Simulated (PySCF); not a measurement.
B3LYP has the VWN-RPA correlation part, as in Gaussian. 

Calculation: PySCF with B3LYP-D3(BJ)/def2-TZVP.

```python
import json, numpy as np
from pyscf import gto, dft
from fastk import lowrank_exchange
atoms = """
B      1.792408     0.129224     0.138801
C      0.485655    -0.512431    -0.408191
C     -0.708776     0.378678    -0.543609
C     -1.900885     0.143741    -0.009868
H      1.977398     1.305063     0.055150
H      2.658250    -0.561171     0.582213
H      0.231842    -1.455194     0.083865
H      0.835392    -0.812338    -1.419247
H     -0.552330     1.297877    -1.102148
H     -2.099648    -0.756440     0.561333
H     -2.719313     0.842990    -0.121014
"""
def scf(charge, spin, dm0=None):
    mol = gto.M(atom=atoms, basis='def2-tzvp', ecp={}, charge=charge, spin=spin, verbose=4, max_memory=3780)
    mf = dft.KS(mol, xc='b3lyp').density_fit(auxbasis="def2-universal-jkfit")
    mf.disp = 'd3bj'
    mf.grids.level = 3
    mf.conv_tol = 1e-8
    mf.max_cycle = 60
    mf.kernel(dm0)
    if not mf.converged:
        mf = mf.newton().run(mf.mo_coeff, mf.mo_occ).undo_soscf()
    return mf
mf = scf(0, 0)
lowrank_exchange(mf)  # same exchange matrices as the stock routine, built faster for response steps
e, occ = np.ravel(mf.mo_energy), np.ravel(mf.mo_occ)
ev = 27.211386245988
occupied, empty = np.sort(e[occ > 0]) * ev, np.sort(e[occ == 0]) * ev
print("highest occupied levels (eV):", np.round(occupied[-6:], 3))
print("lowest empty levels (eV):", np.round(empty[:6], 3))
res = dict(converged=bool(mf.converged), energy=mf.e_tot, dispersion=float(mf.get_dispersion()) if mf.do_disp() else 0.0, nlc=bool(mf.do_nlc()), nao=mf.mol.nao, cycles=mf.cycles,
           occupied=occupied[-8:].tolist(), empty=empty[:8].tolist(), dipole=mf.dip_moment().tolist(), s2=float(mf.spin_square()[0]),
           mulliken=mf.mulliken_pop(verbose=3)[1].tolist(), meta_lowdin=mf.mulliken_meta(verbose=3)[1].tolist())
mf.grids = dft.gen_grid.Grids(mf.mol).set(level=1).build()  # coarser grid for the response steps
for singlet, n in ((True, 6), (False, 3)):
    td = mf.TDA(); td.singlet = singlet; td.nstates = n; td.conv_tol = 1e-4; td.kernel(); td.analyze(verbose=3)
    res["singlets" if singlet else "triplets"] = dict(e=(td.e * ev).tolist(), converged=np.ravel(td.converged).tolist(), f=td.oscillator_strength().tolist() if singlet else None)
dm = mf.make_rdm1()
res["vertical"] = []
for charge, spin in [(1, 1)]:
    ion = scf(charge, spin, np.array([dm / 2, dm / 2]) if dm.ndim == 2 else dm.sum(0))
    res["vertical"].append(dict(charge=charge, spin=spin, energy=ion.e_tot, converged=bool(ion.converged), s2=float(ion.spin_square()[0]), homo=float(np.ravel(ion.mo_energy)[np.ravel(ion.mo_occ) > 0].max() * ev)))
json.dump(res, open("result.json", "w"))
```

Output (fastk is a local helper that only speeds up exchange builds; the second block of atomic charges is the meta-Löwdin one):

```
nuclear repulsion = 101.886586206546
number of shells = 72
number of NR pGTOs = 240
number of NR cGTOs = 166
basis = def2-tzvp
ecp = {}

******** <class 'pyscf.df.df_jk.DFRKS'> ********
method = DFRKS
initial guess = minao
damping factor = 0
level_shift factor = 0
DIIS = <class 'pyscf.scf.diis.CDIIS'>
diis_start_cycle = 1
diis_space = 8
diis_damp = 0
SCF conv_tol = 1e-08
SCF conv_tol_grad = None
SCF max_cycles = 60
direct_scf = False
XC library pyscf.dft.libxc version 7.1.2
    S. Lehtola, C. Steigemann, M. J. T. Oliveira, and M. A. L. Marques,  SoftwareX 7, 1–5 (2018)
XC functionals = b3lyp
    P. J. Stephens, F. J. Devlin, C. F. Chabalowski, and M. J. Frisch,  J. Phys. Chem. 98, 11623 (1994)
radial grids:
    Treutler-Ahlrichs [JCP 102, 346 (1995); DOI:10.1063/1.469408] (M4) radial grids

becke partition: Becke, JCP 88, 2547 (1988); DOI:10.1063/1.454033
grids dens level: 3
symmetrized grids: False
small_rho_cutoff = 0
Initial guess from minao.
tot grids = 125056
******** <class 'pyscf.df.df.DF'> ********
auxbasis = def2-universal-jkfit
Calc dispersion correction with DFTD3.
Parameters: xc=b3lyp, version=d3bj, atm=False
init E= -143.513978071673
  HOMO = -0.305939792549385  LUMO = -0.116335678718652  gap/eV = 5.15939
cycle= 1 E= -143.362206868468  delta_E= 0.152  |g|= 0.401  |ddm|= 2.27
  HOMO = -0.187776233308696  LUMO = -0.0351761075621795  gap/eV = 4.15246
cycle= 2 E= -143.351746253982  delta_E= 0.0105  |g|= 0.45  |ddm|= 0.676
  HOMO = -0.260933906508363  LUMO = -0.0552754220423282  gap/eV = 5.59625
cycle= 3 E= -143.406213258111  delta_E= -0.0545  |g|= 0.0287  |ddm|= 0.395
  HOMO = -0.258288998689842  LUMO = -0.0599929553047076  gap/eV = 5.39591
cycle= 4 E= -143.406403320845  delta_E= -0.00019  |g|= 0.0139  |ddm|= 0.0337
  HOMO = -0.258516913084893  LUMO = -0.0581109554126833  gap/eV = 5.45332
cycle= 5 E= -143.406451172381  delta_E= -4.79e-05  |g|= 0.00547  |ddm|= 0.0126
  HOMO = -0.258518441971155  LUMO = -0.0578961920552459  gap/eV = 5.45921
cycle= 6 E= -143.406457788311  delta_E= -6.62e-06  |g|= 0.00176  |ddm|= 0.00416
  HOMO = -0.258545367786066  LUMO = -0.0580665051166278  gap/eV = 5.45531
cycle= 7 E= -143.406458642811  delta_E= -8.55e-07  |g|= 0.000255  |ddm|= 0.00148
  HOMO = -0.258560452284005  LUMO = -0.0580426593877021  gap/eV = 5.45637
cycle= 8 E= -143.406458658637  delta_E= -1.58e-08  |g|= 8.04e-05  |ddm|= 0.000277
  HOMO = -0.258551449012728  LUMO = -0.058044212483864  gap/eV = 5.45608
cycle= 9 E= -143.406458660161  delta_E= -1.52e-09  |g|= 1.76e-05  |ddm|= 5.69e-05
  HOMO = -0.258552672918952  LUMO = -0.0580451513586091  gap/eV = 5.45609
Extra cycle  E= -143.406458660133  delta_E= 2.83e-11  |g|= 2.11e-05  |ddm|= 2.86e-05
converged SCF energy = -143.406458660133
highest occupied levels (eV): [-11.897 -10.841  -9.963  -9.542  -8.98   -7.036]
lowest empty levels (eV): [-1.579  0.163  1.07   1.674  2.122  2.317]
Calc dispersion correction with DFTD3.
Parameters: xc=b3lyp, version=d3bj, atm=False
Dipole moment(X, Y, Z, Debye):  0.01252, -0.35053, -0.36241
 ** Mulliken atomic charges  **
charge of    0B =     -0.00506
charge of    1C =     -0.18450
charge of    2C =     -0.07683
charge of    3C =     -0.27290
charge of    4H =     -0.00435
charge of    5H =     -0.00304
charge of    6H =      0.11147
charge of    7H =      0.11669
charge of    8H =      0.10565
charge of    9H =      0.10263
charge of   10H =      0.11023
 ** Mulliken atomic charges  **
charge of    0B =      0.05209
charge of    1C =     -0.30467
charge of    2C =     -0.08233
charge of    3C =     -0.28061
charge of    4H =      0.00415
charge of    5H =      0.00638
charge of    6H =      0.11993
charge of    7H =      0.14833
charge of    8H =      0.10865
charge of    9H =      0.10989
charge of   10H =      0.11819
tot grids = 38024

******** <class 'pyscf.tdscf.rks.TDA'> for <class 'pyscf.df.df_jk.DFRKS'> ********
nstates = 6 singlet
deg_eia_thresh = 1.000e-03
wfnsym = None
conv_tol = 0.0001
eigh lindep = 1e-12
eigh level_shift = 0
eigh max_cycle = 100

Excitation energies (eV)
[4.50138847 5.95809688 6.57341046 7.11491099 7.27777914 7.59203371]

** Singlet excitation energies and oscillator strengths **
Excited State   1:      4.50139 eV    275.44 nm  f=0.0014
Excited State   2:      5.95810 eV    208.09 nm  f=0.0011
Excited State   3:      6.57341 eV    188.61 nm  f=0.0021
Excited State   4:      7.11491 eV    174.26 nm  f=0.0533
Excited State   5:      7.27778 eV    170.36 nm  f=0.0007
Excited State   6:      7.59203 eV    163.31 nm  f=0.3426

******** <class 'pyscf.tdscf.rks.TDA'> for <class 'pyscf.df.df_jk.DFRKS'> ********
nstates = 3 triplet
deg_eia_thresh = 1.000e-03
wfnsym = None
conv_tol = 0.0001
eigh lindep = 1e-12
eigh level_shift = 0
eigh max_cycle = 100

Excitation energies (eV)
[4.27110353 4.46201598 5.32286555]

** Triplet excitation energies and oscillator strengths **
Excited State   1:      4.27110 eV    290.29 nm  f=0.0000
Excited State   2:      4.46202 eV    277.87 nm  f=0.0000
Excited State   3:      5.32287 eV    232.93 nm  f=0.0000

nuclear repulsion = 101.886586206546
number of shells = 72
number of NR pGTOs = 240
number of NR cGTOs = 166
basis = def2-tzvp
ecp = {}

******** <class 'pyscf.df.df_jk.DFUKS'> ********
method = DFUKS
initial guess = minao
damping factor = 0
level_shift factor = 0
DIIS = <class 'pyscf.scf.diis.CDIIS'>
diis_start_cycle = 1
diis_space = 8
diis_damp = 0
SCF conv_tol = 1e-08
SCF conv_tol_grad = None
SCF max_cycles = 60
direct_scf = False
number electrons alpha = 15  beta = 14
XC library pyscf.dft.libxc version 7.1.2
    S. Lehtola, C. Steigemann, M. J. T. Oliveira, and M. A. L. Marques,  SoftwareX 7, 1–5 (2018)
XC functionals = b3lyp
    P. J. Stephens, F. J. Devlin, C. F. Chabalowski, and M. J. Frisch,  J. Phys. Chem. 98, 11623 (1994)
radial grids:
    Treutler-Ahlrichs [JCP 102, 346 (1995); DOI:10.1063/1.469408] (M4) radial grids

becke partition: Becke, JCP 88, 2547 (1988); DOI:10.1063/1.454033
grids dens level: 3
symmetrized grids: False
small_rho_cutoff = 0
tot grids = 125056
******** <class 'pyscf.df.df.DF'> ********
auxbasis = def2-universal-jkfit
Calc dispersion correction with DFTD3.
Parameters: xc=b3lyp, version=d3bj, atm=False
init E= -143.406458660133
  alpha nocc = 15  HOMO = -0.258550744558782  LUMO = -0.0580450935377073
  beta  nocc = 14  HOMO = -0.330015545164078  LUMO = -0.258550744558789

WARN: HOMO -0.258550744558782 >= LUMO -0.258550744558789

cycle= 1 E= -143.010088181943  delta_E= 0.396  |g|= 0.26  |ddm|= 0.413
  alpha nocc = 15  HOMO = -0.520193888485796  LUMO = -0.314923615624185
  beta  nocc = 14  HOMO = -0.523613648363824  LUMO = -0.516331741075476
  HOMO = -0.520193888486  LUMO = -0.516331741075  gap/eV = 0.10509
cycle= 2 E= -142.809777463832  delta_E=  0.2  |g|= 0.565  |ddm|= 0.657
  alpha nocc = 15  HOMO = -0.540415363334475  LUMO = -0.280763669768842
  beta  nocc = 14  HOMO = -0.549003662603326  LUMO = -0.456660073576305
  HOMO = -0.540415363334  LUMO = -0.456660073576  gap/eV = 2.27910
cycle= 3 E= -143.048157346583  delta_E= -0.238  |g|= 0.111  |ddm|= 0.511
  alpha nocc = 15  HOMO = -0.530614326270645  LUMO = -0.243498196839922
  beta  nocc = 14  HOMO = -0.516987030482216  LUMO = -0.443766527805337
  HOMO = -0.516987030482  LUMO = -0.443766527805  gap/eV = 1.99243
cycle= 4 E= -143.057608925141  delta_E= -0.00945  |g|= 0.0324  |ddm|= 0.104
  alpha nocc = 15  HOMO = -0.524058479402369  LUMO = -0.241385277433017
  beta  nocc = 14  HOMO = -0.51692827127728  LUMO = -0.438947463202144
  HOMO = -0.516928271277  LUMO = -0.438947463202  gap/eV = 2.12197
cycle= 5 E= -143.058268754914  delta_E= -0.00066  |g|= 0.0174  |ddm|= 0.0346
  alpha nocc = 15  HOMO = -0.523587549851136  LUMO = -0.241698856370994
  beta  nocc = 14  HOMO = -0.519843613379091  LUMO = -0.436894579353631
  HOMO = -0.519843613379  LUMO = -0.436894579354  gap/eV = 2.25716
cycle= 6 E= -143.058478407753  delta_E= -0.00021  |g|= 0.00736  |ddm|= 0.0174
  alpha nocc = 15  HOMO = -0.523986028880864  LUMO = -0.242060744356771
  beta  nocc = 14  HOMO = -0.521268143252172  LUMO = -0.43667449539959
  HOMO = -0.521268143252  LUMO = -0.4366744954  gap/eV = 2.30191
cycle= 7 E= -143.058524744437  delta_E= -4.63e-05  |g|= 0.00192  |ddm|= 0.00798
  alpha nocc = 15  HOMO = -0.523711839279198  LUMO = -0.242159582229316
  beta  nocc = 14  HOMO = -0.521528988348841  LUMO = -0.436640821852723
  HOMO = -0.521528988349  LUMO = -0.436640821853  gap/eV = 2.30992
cycle= 8 E= -143.058534805142  delta_E= -1.01e-05  |g|= 0.000886  |ddm|= 0.00545
  alpha nocc = 15  HOMO = -0.523661476389168  LUMO = -0.242212593161489
  beta  nocc = 14  HOMO = -0.521538900755285  LUMO = -0.436617376986025
  HOMO = -0.521538900755  LUMO = -0.436617376986  gap/eV = 2.31083
cycle= 9 E= -143.058536214403  delta_E= -1.41e-06  |g|= 0.000371  |ddm|= 0.00206
  alpha nocc = 15  HOMO = -0.523687932978754  LUMO = -0.2422199546158
  beta  nocc = 14  HOMO = -0.521534337436634  LUMO = -0.43659554187629
  HOMO = -0.521534337437  LUMO = -0.436595541876  gap/eV = 2.31130
cycle= 10 E= -143.058536424874  delta_E= -2.1e-07  |g|= 0.000187  |ddm|= 0.000729
  alpha nocc = 15  HOMO = -0.523709764809956  LUMO = -0.242233647572644
  beta  nocc = 14  HOMO = -0.521550627238572  LUMO = -0.436603861188281
  HOMO = -0.521550627239  LUMO = -0.436603861188  gap/eV = 2.31152
cycle= 11 E= -143.05853646966  delta_E= -4.48e-08  |g|= 7.36e-05  |ddm|= 0.000302
  alpha nocc = 15  HOMO = -0.523694394578976  LUMO = -0.242225206815436
  beta  nocc = 14  HOMO = -0.52153765367331  LUMO = -0.436603728223417
  HOMO = -0.521537653673  LUMO = -0.436603728223  gap/eV = 2.31117
cycle= 12 E= -143.058536482117  delta_E= -1.25e-08  |g|= 2.61e-05  |ddm|= 0.000188
  alpha nocc = 15  HOMO = -0.523697044309629  LUMO = -0.242229955818264
  beta  nocc = 14  HOMO = -0.521540656922937  LUMO = -0.436606440217066
  HOMO = -0.521540656923  LUMO = -0.436606440217  gap/eV = 2.31118
cycle= 13 E= -143.058536484483  delta_E= -2.37e-09  |g|= 1.44e-05  |ddm|= 9.44e-05
  alpha nocc = 15  HOMO = -0.523691100489044  LUMO = -0.242223637757485
  beta  nocc = 14  HOMO = -0.521535715075181  LUMO = -0.43660370178376
  HOMO = -0.521535715075  LUMO = -0.436603701784  gap/eV = 2.31112
Extra cycle  E= -143.058536484624  delta_E= -1.41e-10  |g|= 1.44e-05  |ddm|= 2.61e-05
converged SCF energy = -143.058536484624  <S^2> = 0.75312688  2S+1 = 2.0031244
```

Cost: very roughly 2.4 core-minutes.
